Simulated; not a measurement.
Hg IV, 77 electrons, occupied as [Xe] 4f14 5d9.

Method: scalar-relativistic Kohn-Sham, PBE, spin-polarised, spherical densities, finite nucleus; open shells are filled with parallel spins first (spin-orbit coupling, left out, can overturn this in heavy ions); Fermi nuclear charge, rms radius 5.4648 fm; computed with a radial shooting solver on a logarithmic mesh with Libxc functionals.

Energy parts (eV):
total: -533767.29
kinetic: 598818.97
electron-nucleus: -1326799.05
Hartree: 204259.52
exchange-correlation: -10046.72

Orbitals (lengths in bohr, moments of r in powers of bohr; r(max) is where P^2 peaks):
| orbital | occ. | eigenvalue (eV) | r(max) |
|---|---|---|---|
| 1s up | 1 | -83170.39 | 0.01023 |
| 1s down | 1 | -83170.39 | 0.01023 |
| 2s up | 1 | -14770.08 | 0.05915 |
| 2s down | 1 | -14769.99 | 0.05915 |
| 2p up | 3 | -12745.90 | 0.04906 |
| 2p down | 3 | -12745.83 | 0.04906 |
| 3s up | 1 | -3531.368 | 0.1668 |
| 3s down | 1 | -3531.335 | 0.1668 |
| 3p up | 3 | -2946.199 | 0.1664 |
| 3p down | 3 | -2946.162 | 0.1664 |
| 3d up | 5 | -2329.324 | 0.1355 |
| 3d down | 5 | -2329.261 | 0.1355 |
| 4s up | 1 | -803.3233 | 0.3757 |
| 4s down | 1 | -803.2399 | 0.3757 |
| 4p up | 3 | -611.3764 | 0.3958 |
| 4p down | 3 | -611.2993 | 0.3958 |
| 4d up | 5 | -383.2708 | 0.4027 |
| 4d down | 5 | -383.1815 | 0.4028 |
| 4f up | 7 | -130.4055 | 0.3665 |
| 4f down | 7 | -130.2831 | 0.3665 |
| 5s up | 1 | -152.5945 | 0.8277 |
| 5s down | 1 | -152.0499 | 0.8270 |
| 5p up | 3 | -100.8711 | 0.9276 |
| 5p down | 3 | -100.2086 | 0.9266 |
| 5d up | 5 | -42.8268 | 1.147 |
| 5d down | 4 | -42.1044 | 1.146 |

The highest occupied level is 5d down at -42.104 eV. The electron density at the nucleus is 2.5e+06 e/bohr^3 (large components only). The spin density at the nucleus is -6.314 e/bohr^3 (1s -0.080, 2s -0.864, 3s 0.025, 4s 0.985, 5s -6.379). Spin moment in Bohr magnetons: 1. For comparison, the ionisation energy in NIST's Atomic Spectra Database is 48.6 eV (measured). In exact Kohn-Sham theory the highest level is minus the ionisation energy, but local and semilocal functionals leave it too shallow, through self-interaction and a potential that decays too fast; potentials with the right tail come closer.

Time and hardware: the calculation behind this took 0.36 s (wall time) on one thread (processor not recorded).
